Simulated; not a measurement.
Computed with an electronic-structure code on PBE0-D4/def2-TZVP structures; ΔE is electronic, products minus reactants. CBS: MP2 limit from def2 TZ/QZ plus the TZ coupled-cluster correction, frozen cores. This one scheme is used for every species. DFT in def2-TZVPP. Scalar relativity is left out up to krypton. One conformer a species, not always the lowest.

Reaction (substitution at a C–S bond): `C[S][Zn][OH]` + `NC=O` → `CNC=O` + `[OH][Zn][SH]`

```csv
level,ΔE (kcal/mol)
ωB97M-V,-1.0
PBE,-0.6
SCS-MP2/def2-QZVPP,-0.9
CCSD/CBS(def2),-1.3
```

(1) What does CCSD(T)/CBS give? (An estimate is asked.)

Largest T1 diagnostic among the species: 0.016.

Results:

(1) The program gave: -1.1 kcal/mol. The listed levels differ from it by 0.1, 0.5, 0.2, -0.2 kcal/mol.

CCSD(T)/CBS has its own doubt, a few kJ/mol, so smaller differences from it don't rank the levels.

Wall-clock times of runs on species here: PBE0-D4/def2-TZVP vibrational analysis (3 runs), 7 to 94 s each. They ran on 2 to 4 threads of various AMD EPYC and Arm Neoverse processors. Shared hosts; development build.
